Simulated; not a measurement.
Species: Cm19+. Configuration: [Xe] 4f14 5d9.

Calculated with a radial shooting solver on a logarithmic mesh with Libxc functionals: Dirac Kohn-Sham, exchange-only PBE, spin-unpolarised, spherical densities, finite nucleus; open shells fill j = l - 1/2 first; Fermi nuclear charge, rms radius 5.8153 fm.

Energy parts (eV):
part                   energy
total              -849584.93
kinetic            1065134.62
electron-nucleus  -2184575.85
Hartree             283401.84
exchange            -13545.54

Orbitals (lengths in bohr, moments of r in powers of bohr; <r^-3> diverges for s and p1/2):
orbital  occ.  eigenvalue (eV)  <r^-3>
1s1/2       2        -128758.5       -
2s1/2       2        -24766.95       -
2p1/2       2        -23961.60       -
2p3/2       4        -19222.29   41300
3s1/2       2        -6632.125       -
3p1/2       2        -6258.174       -
3p3/2       4        -5153.519   10440
3d3/2       4        -4558.852    1867
3d5/2       6        -4340.237    1399
4s1/2       2        -2017.990       -
4p1/2       2        -1845.865       -
4p3/2       4        -1550.327    2836
4d3/2       4        -1276.052   481.2
4d5/2       6        -1222.329   350.7
4f5/2       6        -861.7357   89.38
4f7/2       8        -847.1263   83.20
5s1/2       2        -743.4593       -
5p1/2       2        -672.7593       -
5p3/2       4        -594.0213   765.8
5d3/2       4        -486.7275   117.5
5d5/2       5        -473.7304   85.77

The highest occupied level is 5d5/2 at -473.73 eV. Summed over all electrons, <r^2> = 13.76 bohr^2, which gives a Langevin (diamagnetic) susceptibility term of -10.9 x 10^-6 cm^3/mol. For comparison, the ionisation energy in NIST's Atomic Spectra Database is 489 eV (theoretical). In exact Kohn-Sham theory the highest level is minus the ionisation energy, but local and semilocal functionals leave it too shallow, through self-interaction and a potential that decays too fast; potentials with the right tail come closer. The electron density at the nucleus is 8.668e+06 e/bohr^3.

Beside tabulated values, note that spin-unpolarised runs miss the spin-polarisation part of the exchange energy of open shells.

Timing: the run behind this took 0.14 s (wall time) on one thread (processor not recorded).
